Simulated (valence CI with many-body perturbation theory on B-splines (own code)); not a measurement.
**Forbidden lines of No⁹⁶⁺**

Method: valence CI with perturbative core correlation (CI+MBPT): four valence electrons over a frozen Dirac-Fock core [He], radial functions for each j: 11 s, 11 p, 9 d, 7 f, 5 g, 2 h, 1 i, with the one-electron correlation potential Σ1 (screened to all orders), the two-electron term Σ2, the three-electron term Σ3, Breit, model QED; selected single and double excitations, second order for the rest (own B-spline code, finite nucleus).

No measured spectrum was set against this ion. As an estimate, large intervals hold to a few tenths of a per cent, small ones and those within an open d or f shell to about a per cent. Among the levels kept, up to 330 cm⁻¹ of a level comes from second order outside the variational space, and about a tenth of that is noise between levels of different J, which matters for small intervals.

Lines 1 to 48 of 48 in falling wavelength, among levels below 260710 × 10³ cm⁻¹, chosen from the decays that carry over 1 % of a level's rate. Wavelengths and rates use the calculated energies. Electric multipoles are in the length gauge, E1 and E2 with the static RPA response of the core. Weak lines are less certain than strong ones. Lines between different terms over intervals too small for the method are left out, as are lines whose strength nearly cancels. The highest levels of a list are the least certain.

Levels are named by their leading jj configuration (3d3/2^4 stands for four electrons in 3d with j = 3/2), which in mixed levels can hold well under half, so a name can repeat and another be missing. Letters in brackets count levels of one name in rising energy.

| λ vac (Å) | Upper | Lower | Type | A (s⁻¹) | Branch % |
| --- | --- | --- | --- | --- | --- |
| 1.848 | (2s 2p1/2 2p3/2^2) J=2 [a] | (2s 2p1/2^2 2p3/2) J=2 | M1 | 1.91e+12 | 1.9 |
| 1.840 | (2s^2 2p1/2 2p3/2) J=1 | (2s^2 2p1/2^2) J=0 | M1 | 1.67e+12 | 100.0 |
| 1.836 | (2s^2 2p1/2 2p3/2) J=2 | (2s^2 2p1/2^2) J=0 | E2 | 3.81e+10 | 100.0 |
| 1.821 | (2s^2 2p3/2 3p1/2) J=1 | (2s^2 2p1/2 3p1/2) J=0 | M1 | 8.58e+11 | 1.7 |
| 1.818 | (2s^2 2p3/2^2) J=2 | (2s^2 2p1/2 2p3/2) J=2 | M1 | 1.28e+12 | 23.8 |
| 1.818 | (2s^2 2p3/2^2) J=2 | (2s^2 2p1/2 2p3/2) J=2 | E2 | 6.98e+10 | 1.3 |
| 1.815 | (2s^2 2p3/2^2) J=2 | (2s^2 2p1/2 2p3/2) J=1 | M1 | 1.27e+12 | 23.6 |
| 1.811 | (2s^2 2p3/2 3p3/2) J=1 | (2s^2 2p1/2 3p3/2) J=1 | M1 | 1.08e+12 | 1.2 |
| 1.811 | (2s^2 2p3/2 3p3/2) J=3 | (2s^2 2p1/2 3p3/2) J=2 | M1 | 1.30e+12 | 1.4 |
| 1.796 | (2s^2 2p3/2 3p1/2) J=2 | (2s^2 2p1/2 3p1/2) J=1 | M1 | 1.30e+12 | 2.8 |
| 1.791 | (2s^2 2p3/2^2) J=0 | (2s^2 2p1/2 2p3/2) J=2 | E2 | 1.07e+11 | 1.9 |
| 1.788 | (2s^2 2p3/2^2) J=0 | (2s^2 2p1/2 2p3/2) J=1 | M1 | 2.64e+12 | 47.1 |
| 1.707 | (2s 2p1/2^2 2p3/2) J=2 | (2s^2 2p1/2^2) J=0 | M2 | 8.55e+09 | 10.6 |
| 0.7493 | (2s 2p1/2^2 3p1/2) J=0 | (2s 2p1/2^2 2p3/2) J=1 | M1 | 1.86e+12 | 7.0 |
| 0.7442 | (2s^2 2p3/2 3p1/2) J=2 | (2s^2 2p3/2^2) J=0 | E2 | 3.61e+12 | 7.9 |
| 0.7441 | (2s^2 2p3/2 3p1/2) J=1 | (2s^2 2p3/2^2) J=0 | M1 | 6.17e+11 | 1.2 |
| 0.7433 | (2s^2 2p1/2 3p1/2) J=1 | (2s^2 2p1/2 2p3/2) J=2 | E2 | 9.29e+12 | 42.6 |
| 0.7433 | (2s^2 2p1/2 3p1/2) J=1 | (2s^2 2p1/2 2p3/2) J=2 | M1 | 1.58e+12 | 7.3 |
| 0.7430 | (2s 2p1/2^2 3p1/2) J=0 | (2s 2p1/2^2 2p3/2) J=2 | E2 | 1.86e+13 | 70.2 |
| 0.7427 | (2s^2 2p1/2 3p1/2) J=1 | (2s^2 2p1/2 2p3/2) J=1 | E2 | 9.30e+12 | 42.7 |
| 0.7427 | (2s^2 2p1/2 3p1/2) J=1 | (2s^2 2p1/2 2p3/2) J=1 | M1 | 3.19e+11 | 1.5 |
| 0.7396 | (2s^2 2p3/2 3p1/2) J=2 | (2s^2 2p3/2^2) J=2 | E2 | 1.30e+13 | 28.4 |
| 0.7396 | (2s^2 2p3/2 3p1/2) J=2 | (2s^2 2p3/2^2) J=2 | M1 | 9.47e+11 | 2.1 |
| 0.7395 | (2s^2 2p3/2 3p1/2) J=1 | (2s^2 2p3/2^2) J=2 | E2 | 9.35e+12 | 18.9 |
| 0.7395 | (2s^2 2p3/2 3p1/2) J=1 | (2s^2 2p3/2^2) J=2 | M1 | 1.57e+12 | 3.2 |
| 0.7391 | (2s^2 2p1/2 3p1/2) J=0 | (2s^2 2p1/2 2p3/2) J=2 | E2 | 1.86e+13 | 47.4 |
| 0.7385 | (2s^2 2p1/2 3p1/2) J=0 | (2s^2 2p1/2 2p3/2) J=1 | M1 | 1.84e+12 | 4.7 |
| 0.6632 | (2s 2p1/2^2 3p3/2) J=2 | (2s 2p1/2^2 2p3/2) J=2 | E2 | 6.92e+12 | 1.9 |
| 0.6626 | (2s^2 2p1/2 3p3/2) J=2 | (2s^2 2p1/2 2p3/2) J=2 | E2 | 7.28e+12 | 10.3 |
| 0.6625 | (2s^2 2p1/2 3p3/2) J=1 | (2s^2 2p1/2 2p3/2) J=2 | E2 | 5.22e+12 | 8.5 |
| 0.6621 | (2s^2 2p1/2 3p3/2) J=2 | (2s^2 2p1/2 2p3/2) J=1 | E2 | 3.15e+12 | 4.5 |
| 0.6620 | (2s^2 2p1/2 3p3/2) J=1 | (2s^2 2p1/2 2p3/2) J=1 | E2 | 5.26e+12 | 8.6 |
| 0.6616 | (2s^2 2p3/2 3p3/2) J=3 | (2s^2 2p3/2^2) J=2 | E2 | 8.35e+12 | 9.2 |
| 0.6616 | (2s^2 2p3/2 3p3/2) J=1 | (2s^2 2p3/2^2) J=2 | E2 | 8.37e+12 | 9.5 |
| 0.4893 | (2s^2 2p1/2 4p3/2) J=1 | (2s^2 2p1/2 2p3/2) J=2 | E2 | 2.32e+12 | 1.2 |
| 0.4893 | (2s^2 2p1/2 4p3/2) J=2 | (2s^2 2p1/2 2p3/2) J=2 | E2 | 2.93e+12 | 1.5 |
| 0.4891 | (2s^2 2p1/2 4p3/2) J=1 | (2s^2 2p1/2 2p3/2) J=1 | E2 | 2.18e+12 | 1.2 |
| 0.4869 | (2s^2 2p1/2 3p3/2) J=2 | (2s^2 2p1/2^2) J=0 | E2 | 1.07e+13 | 15.2 |
| 0.4868 | (2s^2 2p1/2 3p3/2) J=1 | (2s^2 2p1/2^2) J=0 | M1 | 1.41e+12 | 2.3 |
| 0.4851 | (2s^2 2p3/2 3p3/2) J=3 | (2s^2 2p1/2 2p3/2) J=2 | E2 | 6.15e+12 | 6.8 |
| 0.4851 | (2s^2 2p3/2 3p3/2) J=3 | (2s^2 2p1/2 2p3/2) J=2 | M1 | 1.09e+12 | 1.2 |
| 0.4851 | (2s^2 2p3/2 3p3/2) J=1 | (2s^2 2p1/2 2p3/2) J=2 | E2 | 1.17e+13 | 13.3 |
| 0.4849 | (2s^2 2p3/2 3p3/2) J=3 | (2s^2 2p1/2 2p3/2) J=1 | E2 | 9.30e+12 | 10.3 |
| 0.4848 | (2s^2 2p3/2 3p3/2) J=1 | (2s^2 2p1/2 2p3/2) J=1 | E2 | 1.32e+12 | 1.5 |
| 0.4848 | (2s^2 2p3/2 3p3/2) J=1 | (2s^2 2p1/2 2p3/2) J=1 | M1 | 9.19e+11 | 1.0 |
| 0.4757 | (2s 2p1/2^2 3d3/2) J=2 | (2s^2 2p1/2^2) J=0 | E2 | 7.40e+13 | 6.7 |
| 0.4673 | (2s 2p1/2^2 3d5/2) J=2 | (2s^2 2p1/2^2) J=0 | E2 | 1.26e+14 | 2.2 |
| 0.3863 | (2s^2 2p1/2 4p3/2) J=2 | (2s^2 2p1/2^2) J=0 | E2 | 4.85e+12 | 2.6 |

Time and hardware: the calculation behind this took 3 min (wall time) on one thread of Arm Neoverse V1. The host was shared, so the time is rough.
